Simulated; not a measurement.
Species: neutral neptunium. Configuration: [Rn] 5f4 6d1 7s2.

Calculated with a radial shooting solver on a logarithmic mesh with Libxc functionals: scalar-relativistic Kohn-Sham, SCAN, spin-unpolarised, spherical densities, finite nucleus; meta-GGA in the generalised Kohn-Sham scheme; Fermi nuclear charge, rms radius 5.7436 fm.

Energy parts (eV):
total: -782398.28
kinetic: 923118.74
electron-nucleus: -1983059.95
Hartree: 290672.45
exchange-correlation: -13129.51

Orbitals (lengths in bohr, moments of r in powers of bohr; r(max) is where P^2 peaks):
orbital  occ.  eigenvalue (eV)      <r>    r(max)      <r^2>
1s          2        -119153.1  0.01344  0.007970  0.0002540
2s          2        -22410.19  0.05637   0.04748   0.003786
2p          6        -18555.45  0.05268   0.04070   0.003404
3s          2        -5695.950   0.1454    0.1344    0.02423
3p          6        -4624.210   0.1499    0.1374    0.02610
3d         10        -3704.631   0.1366    0.1126    0.02179
4s          2        -1470.375   0.3146    0.2994     0.1116
4p          6        -1119.095   0.3390    0.3201     0.1304
4d         10        -768.4339   0.3519    0.3233     0.1424
4f         14        -400.0531   0.3474    0.2808     0.1412
5s          2        -329.5846   0.6539    0.6210     0.4774
5p          6        -220.6687   0.7352    0.6902     0.6062
5d         10        -106.0326   0.8612    0.7769     0.8419
6s          2         -50.1115    1.440     1.315      2.319
6p          6         -24.1554    1.793     1.579      3.630
7s          2          -4.4896    3.933     3.379      17.53
5f          4          -4.0797    1.413     1.024      2.515
6d          1          -2.2493    3.200     2.307      12.32

The highest occupied level is 6d at -2.249 eV. The density falls to 0.001 e/bohr^3 at r = 5.30 bohr. Summed over all electrons, <r^2> = 101.7 bohr^2, which gives a Langevin (diamagnetic) susceptibility term of -80.6 x 10^-6 cm^3/mol.

Empty levels of this run are not shown, since the potential may be unsettled where no density lies.

Timing: the calculation behind this needed 0.17 s on one thread (processor not recorded).
